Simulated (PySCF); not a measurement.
# BAt and its ions

PBE; basis B cc-pVDZ, At cc-pVDZ-PP with ECP60; scalar-relativistic core potentials; PySCF 2.14. Neutral (UKS): singlet (closed shell), Re = 2.262 Å, ωe = 527 cm⁻¹, De = 3.71 eV, HOMO -6.02 eV, LUMO -3.19 eV.

BAt⁺ (UKS): doublet (σ ↑), Re = 2.077 Å, ωe = 709 cm⁻¹. The energies at the minima are -287.22459 hartree for BAt and -286.89783 for BAt⁺.

(1) Work out the adiabatic ionisation energy, without and with harmonic zero-point energies (1 hartree = 27.2114 eV, 1 eV = 8065.5 cm⁻¹), and the change of the bond length.

Spin–orbit coupling is left out, which matters for elements this heavy, above all for dissociation energies. States were picked by a PBE0 search and need not be the measured ground states.

Results:

(1) At PBE: 0.32676 hartree = 8.892 eV between the minima; the zero-point term (709.0 − 527.0)/2 cm⁻¹ = +0.011 eV makes it 8.903 eV. Re changes by -18.5 pm against the neutral. Minus the HOMO energy is 6.02 eV, -2.87 eV from the value between the minima; self-interaction puts the Kohn–Sham level too high, less so with exact exchange. The electron leaves a σ orbital, and the shorter bond of the ion fits an antibonding orbital, or a change in how ionic the bond is.
